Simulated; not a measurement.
Species: CH₃Si, charge 1, singlet. A triplet may lie lower; no result for it is given here. CH3Si+ (parent SMILES C=[SiH], singlet).
B3LYP-D3(BJ)/def2-TZVP minimum from the program:
```
C
H 1 1.0925
H 1 1.0925 2 112.93
Si 1 1.7324 2 120.40 3 152.26
H 4 1.4832 1 123.13 2 104.90
```
Charge +1, spin multiplicity 1.

Total energies in aug-cc-pV(T+d)Z, 10 correlated electrons, 6 frozen orbitals. Open shells are spin-unrestricted; no spin-orbit coupling. Correlated methods leave the cores frozen. No relativity. The T1 diagnostic of CH3Si+ (parent SMILES C=[SiH], singlet) reaches 0.035 in the sets run. The restricted determinant of CH3Si+ (parent SMILES C=[SiH], singlet) is unstable towards broken spin symmetry in at least one set run. The spin of CH3Si+ (parent SMILES C=[SiH], singlet) was assumed, and the state is the lowest solution found for it.

```csv
method,program,energy (Eh),minus CCSDT(Q) (mEh)
HF,unnamed code,-328.17949,306.48
MP2,unnamed code,-328.43501,50.97
CCSD,unnamed code,-328.46820,17.78
CCSD(T),unnamed code,-328.48366,2.32
CCSDT(Q),unnamed code,-328.48597,0.00
```

Rough core times of the program's runs on a shared machine: CCSD(T) under 20 s, CCSDT(Q) 30 min.
